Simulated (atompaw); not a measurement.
**Nd (Z = 60) PAW (atompaw): all-electron and pseudo phase curves**

| Item | Value |
| --- | --- |
| Element | neodymium (Nd) |
| Generator | atompaw 4.2.0.5 |
| Type | PAW |
| Functional | PBE |
| Relativity | scalar-relativistic |
| Frozen core | [Xe] |
| Valence charge | 6 |
| Reference configuration | 4f4 5d0 6s0 6p0 (charge +2) |
| Partial waves | 6s (bound, empty): rc 3.00 bohr; 6s channel at 1.7 Ry: rc 3.00 bohr; 6p (bound, empty): rc 3.00 bohr; 6p channel at 0.05 Ry: rc 3.00 bohr; 5d (bound, empty): rc 3.00 bohr; 5d channel at -0.6 Ry: rc 3.00 bohr; 4f (bound): rc 1.95 bohr; 4f channel at -0.2 Ry: rc 1.95 bohr |
| Local potential | bessel scheme, radius 2.80 bohr |
| Core correction | smooth core density matched at 1.95 bohr |
| Augmentation charge | sinc compensation charge, radius 2.88 bohr; PAW radius 3.00 bohr; waves and projectors: custom polynom2 7 10 vanderbiltortho |

The phase is arctan(r·u′/u) with u = r·R(r), unwrapped; energies in Ry, scanned from -3 to 5 Ry. A pole is an energy at which the radial function vanishes at the test radius. The pseudo phase is shifted by a multiple of π to meet the all-electron one at the reference energy, and phase errors are pseudo minus all-electron; the curves can meet again beyond the range given. Levels narrower than the energy grid can be missing from the lists of poles.

Q: For each channel, where are the poles, and over which energies does the pseudopotential scatter like the atom?

A:

| channel | radius (bohr) | reference energy (Ry) | poles, all-electron | poles, pseudo | unbroken range about the reference energy with phases within 0.05 rad | phase error 1 Ry above the reference energy (rad) |
| --- | --- | --- | --- | --- | --- | --- |
| s | 3.01 | -0.98 | 1.75 | 1.30, 1.75 | below 1.3 | -0.013 |
| p | 3.01 | -0.71 | -2.38, 2.99 | -2.02, 3.40 | -1.8 to 4.3 | +0.001 |
| d | 3.01 | -1.00 | -0.25 | -0.25 | below 1.6 | +0.000 |
| f | 3.01 | -1.07 | -1.02, 2.40 | -1.02, 2.86 | below 0.6 | +0.000 |

Note: ghost state, extra bound levels that the all-electron valence spectrum of the same l lacks: p at -29.0 eV. A true bound ghost makes a file unfit for plane-wave use.

Phases in the p channel:

| E (Ry) | all-electron | pseudo |
| --- | --- | --- |
| -3.00 | 1.108 | 1.316 |
| -2.52 | -1.407 | 1.208 |
| -2.04 | -1.711 | -1.546 |
| -1.56 | -1.804 | -1.794 |
| -1.08 | -1.899 | -1.898 |
| -0.60 | -2.058 | -2.058 |
| -0.12 | -2.465 | -2.465 |
| 0.36 | -3.565 | -3.563 |
| 0.84 | -4.257 | -4.251 |
| 1.32 | -4.484 | -4.474 |
| 1.80 | -4.588 | -4.576 |
| 2.28 | -4.651 | -4.634 |
| 2.76 | -4.695 | -4.674 |
| 3.24 | -4.731 | -4.704 |
| 3.72 | -4.763 | -4.729 |
| 4.20 | -4.797 | -4.751 |
| 4.68 | -4.837 | -4.774 |

The atompaw run behind this took 5.3 s of wall time on one thread (processor not recorded).
